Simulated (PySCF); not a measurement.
These 2 structures share the formula C8H12GaN. Computed with PySCF, PBE0-D3(BJ)/def2-SVP geometry optimisation, gas phase. Energies are electronic, without zero-point or thermal terms, for one conformer each. No frequencies were run at this level. Point groups hold within 0.08 Å.

**Question.** Rank from lowest to highest electronic energy at this level (kcal/mol).
A. `[cH:1]1[cH:2][cH:3][n:4]([Ga:5]2[CH2:6][CH2:7][CH2:8][CH2:9]2)[cH:10]1` with C3–N4–Ga5–C6 1°, N4–Ga5–C6–C7 -167°, Ga5–C6–C7–C8 -36°, C6–C7–C8–C9 53°, C7–C8–C9–Ga5 -36°
B. `[GaH3-:1][n+:2]1[cH:3][cH:4][c:5]([CH:6]2[CH2:7][CH2:8]2)[cH:9][cH:10]1` with C4–C5–C6–C7 36°

**Answer.** A (0.0), B (24.3).

As drawn, the higher has a three-membered ring, which the lower lacks.

```json
{"SMILES": "c1cc[n]([Ga]2[CH2]CC[CH2]2)c1", "E (Eh)": "-2290.51046", "E rel (kcal/mol)": "0.0", "dipole (D)": "2.13", "point group": "C2", "A, B, C (MHz)": "3351, 578.5, 502.5"}
{"SMILES": "[GaH3-][n+]1ccc(C2CC2)cc1", "E (Eh)": "-2290.47172", "E rel (kcal/mol)": "24.3", "dipole (D)": "8.19", "point group": "–", "A, B, C (MHz)": "3908, 352.4, 333.2"}
```

**Question.** How do the relative energies change in single points at PBE0/pcSseg-1 (no added dispersion term) on the same geometries?

**Answer.** 
| SMILES | PBE0-D3(BJ)/def2-SVP (kcal/mol) | PBE0/pcSseg-1 (kcal/mol) | shift |
| --- | --- | --- | --- |
| c1cc[n]([Ga]2[CH2]CC[CH2]2)c1 | 0.0 | 0.0 | 0.0 |
| [GaH3-][n+]1ccc(C2CC2)cc1 | 24.3 | 26.4 | +2.1 |

Each column counts from its own lowest isomer. The order is unchanged; the largest shift is 2.1 kcal/mol.

Wall times with 22 atoms in the input: PBE0/pcSseg-1 NMR shielding (2 runs), 52 to 66 s each; PBE0-D3(BJ)/def2-SVP geometry optimisation (2 runs), 4.4 to 4.7 min each. They ran on one thread of Arm Neoverse V2. This isn't a like-for-like benchmark. The hosts were shared with other jobs, which can slow a run.
